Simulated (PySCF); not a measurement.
Spinor energies of Rf⁸⁵⁺ (rutherfordium, charge +85)

Start: [Ar] 3d1; 3d5/2 filled at m_j = +5/2. Calculated with PySCF 2.14 in an uncontracted even-tempered set (14 s from 37 bohr⁻², ratio 2.8; 13 p from 48 bohr⁻², ratio 2.8; 8 d from 48 bohr⁻², ratio 2.8; 3 f from 150 bohr⁻², ratio 3): generalised Hartree-Fock with the X2C-1e Hamiltonian and a Gaussian nucleus; one run each with spin-orbit coupling (SO) screened by Boettger's factors, then bare. This is a chosen level, not necessarily the ground level.

```
spinor shell  electrons  ε, screened SO (eV)  ε, bare SO (eV)  weight of nominal j (bare SO)  rms radius, bare SO (bohr)
       1s1/2          2            -165769.7        -165762.2                          1.000                      0.0125
       2s1/2          2             -38941.7         -38939.8                          1.000                      0.0504
       2p1/2          2             -38009.3         -38170.5                          1.000                      0.0414
       3s1/2          2             -15137.1         -15136.6                          1.000                       0.125
       3p1/2          2             -14755.0         -14796.5                          1.000                       0.117
       3p3/2          4             -12811.7         -12803.1                          1.000                       0.137
       3d5/2          1             -12042.7         -12027.6                          1.000                       0.120
```

(1) Where does 2p3/2 lie, and what is the 2p spin-orbit splitting (bare SO)?

```json
{"quantity": "E (hartree)", "screened SO": "-29161.23844", "bare SO": "-29170.15331"}
{"quantity": "M_J", "screened SO": "5/2", "bare SO": "5/2"}
{"quantity": "⟨J²⟩", "screened SO": "8.750", "bare SO": "8.750"}
{"quantity": "⟨L²⟩", "screened SO": "6.295", "bare SO": "6.308"}
{"quantity": "⟨S²⟩", "screened SO": "1.045", "bare SO": "1.058"}
```

Each row is a mean over spinors that exchange with the open shell spreads, by up to 40.319 eV (3p3/2).

Breit and QED terms are absent; they matter most for the inner s and p1/2 levels.

Densities and radii are taken from the X2C orbitals without a picture-change correction, which distorts them close to the nucleus.

Answers

(1) At -30710.4 eV, 7460.1 eV above 2p1/2.
